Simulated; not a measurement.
Species: Hf6O4(OH)4(CH2=CHCO2)12, charge 0, multiplicity 1, gas phase. Level: PBE-D3(BJ)/def2-SVP. The multiplicity was assumed; other spin states weren't computed. def2 core potentials replace the inner electrons of Hf. 1 Ha = 27.2114 eV.

```tsv
state (all at the geometry of the parent)	total energy (Ha)
parent, N electrons	-4086.60506
N − 1 electrons	-4086.33630
N + 1 electrons	-4086.65891
```

The Kohn–Sham HOMO–LUMO gap of the parent is 3.35 eV, and the atom farthest from the centroid lies 7.9 Å from it.

Task: Work out the vertical ionisation energy, the vertical electron affinity and the fundamental gap. Read what the fundamental gap exceeds the Kohn–Sham gap by as a charging energy e²/C, and give C and the radius of a conducting sphere of that capacitance.

Result: IE = E(N − 1) − E(N) = 0.26876 Ha = 7.31 eV. EA = E(N) − E(N + 1) = 0.05385 Ha = 1.47 eV. Both are measured against an electron at rest far away. Fundamental gap IE − EA = 5.84 eV. The basis has no diffuse functions, which puts the anion too high, so the affinity is too small and the gap too large. Charging energy U = 5.84 − 3.35 = 2.49 eV. C = e²/U = 0.1602 aF·eV / 2.49 eV = 0.064 aF. A sphere has C = 4πε₀R, so R = 14.40 eV·Å / U = 5.8 Å, against 7.9 Å to the farthest nucleus. The reading is a model: it holds as far as a semilocal functional adds the electron as a classical charge, and a dielectric around the species lowers U.
